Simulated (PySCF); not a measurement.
A mixed set of molecules.

All values: PBE0/def2-SVPD (PySCF) at GFN2-xTB geometries, gas phase, one conformer each. Core orbitals are frozen in the response; Δα² is half the sum of the squared differences of the principal polarisabilities.

(1) Rank by mean static polarisability, highest first.
A. `CO[SiH2]OC[SiH2]S`
B. `C#C[C@@H]1CCO[Si@H]1P`
C. `N[Si@]1(F)[SiH2]N(C1)C`
D. `N[Si@@H]1C[C@@H](F)[SiH2]N1`
E. `C#C[C@@H]1CCO[Si@@H]1P`

(2) Rank by HOMO energy, lowest first.
A. `N[Si@@H]1C[C@H](F)[SiH2]N1`
B. `CN1C[Si@@](N)(F)[SiH2]1`
C. `CO[SiH2]OC[SiH2]S`

Results:

(1) B (16.31 Å³), E (16.07 Å³), A (15.62 Å³), C (13.58 Å³), D (12.94 Å³).

(2) C (-7.31 eV), A (-7.15 eV), B (-6.31 eV).

All values together:

| SMILES | formula | μ (D) | HOMO (eV) | LUMO (eV) | α (Å³) | Δα (Å³) | electrons | α per electron (Å³) |
| --- | --- | --- | --- | --- | --- | --- | --- | --- |
| CN1C[Si@@](N)(F)[SiH2]1 | C2H9FN2Si2 | 2.26 | -6.31 | -0.23 | 13.58 | 3.55 | 72 | 0.189 |
| CO[SiH2]OC[SiH2]S | C2H10O2SSi2 | 1.72 | -7.31 | -0.22 | 15.62 | 6.68 | 82 | 0.191 |
| C#C[C@@H]1CCO[Si@H]1P | C5H9OPSi | 0.70 | -7.28 | 0.08 | 16.31 | 6.69 | 76 | 0.215 |
| N[Si@@H]1C[C@H](F)[SiH2]N1 | C2H9FN2Si2 | 1.39 | -7.15 | 0.27 | 12.92 | 2.57 | 72 | 0.179 |
| N[Si@@H]1C[C@@H](F)[SiH2]N1 | C2H9FN2Si2 | 2.58 | -7.25 | 0.20 | 12.94 | 2.57 | 72 | 0.180 |
| C#C[C@@H]1CCO[Si@@H]1P | C5H9OPSi | 1.18 | -7.31 | 0.12 | 16.07 | 4.41 | 76 | 0.211 |

Conformers: `[CH3:1][N:2]1[CH2:3][Si@@:4]([NH2:5])([F:6])[SiH2:7]1` with C3–Si4–N5–H 94° and -51°; `[CH3:1][O:2][SiH2:3][O:4][CH2:5][SiH2:6][SH:7]` with C1–O2–Si3–O4 -179°, O2–Si3–O4–C5 177°, Si3–O4–C5–Si6 80°, O4–C5–Si6–S7 174°, C5–Si6–S7–H -46°; `[CH:1]#[C:2][C@@H:3]1[CH2:4][CH2:5][O:6][Si@H:7]1[PH2:8]` with O6–Si7–P8–H -169° and -76°, C2–C3–C4–C5 -84°, C3–C4–C5–O6 -44°, C4–C5–O6–Si7 34°, C5–O6–Si7–P8 -127°; `[NH2:1][Si@@H:2]1[CH2:3][C@H:4]([F:5])[SiH2:6][NH:7]1` with H–N1–Si2–C3 178° and 38°, N1–Si2–C3–C4 -91°, Si2–C3–C4–F5 79°, C3–C4–Si6–N7 27°, C4–Si6–N7–Si2 -5°; `[NH2:1][Si@@H:2]1[CH2:3][C@@H:4]([F:5])[SiH2:6][NH:7]1` with H–N1–Si2–C3 -60° and 165°, N1–Si2–C3–C4 -143°, Si2–C3–C4–F5 -82°, C3–C4–Si6–N7 -25°, C4–Si6–N7–Si2 4°; `[CH:1]#[C:2][C@@H:3]1[CH2:4][CH2:5][O:6][Si@@H:7]1[PH2:8]` with O6–Si7–P8–H -178° and 89°, C2–C3–C4–C5 -155°, C3–C4–C5–O6 43°, C4–C5–O6–Si7 -31°, C5–O6–Si7–P8 125°.

Task: How closely does the mean polarisability follow the number of electrons in this set?

Result: The correlation coefficient is 0.74; α per electron runs from 0.179 to 0.215 Å³.

Run times: 6 timed runs behind this (TDDFT PBE0/def2-SVPD; inputs of 16 to 17 atoms) took 76 s to 1.8 min of wall time each (median 88 s), on one thread of Arm Neoverse N1 or Arm Neoverse V1. The hosts were shared with other jobs.
